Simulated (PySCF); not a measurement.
PySCF input:

```python
from pyscf import gto, scf, dft

mol = gto.M(
    atom='''
    Sb   -0.00000000   -0.00000000   -1.29665455
    Sb    0.00000000    0.00000000    1.29665455
    ''',
    basis='def2-tzvpd',
    ecp='def2-tzvp',
    charge=-1,
    spin=1,
    symmetry='D2h',
    verbose=4,
)

mf = dft.UKS(mol, xc='tpss').density_fit(auxbasis='def2-universal-jkfit')
mf.grids.level = 3
mf.conv_tol = 1e-9
mf.max_cycle = 100
mf.max_memory = 1500
mf.kernel()
if not mf.converged:
    mf = mf.newton()
    mf.kernel(mf.make_rdm1())
mf.analyze()
```

Problem. What final total energy does it print?

Solution. -480.38848 Eh (TPSS/def2-TZVPD).
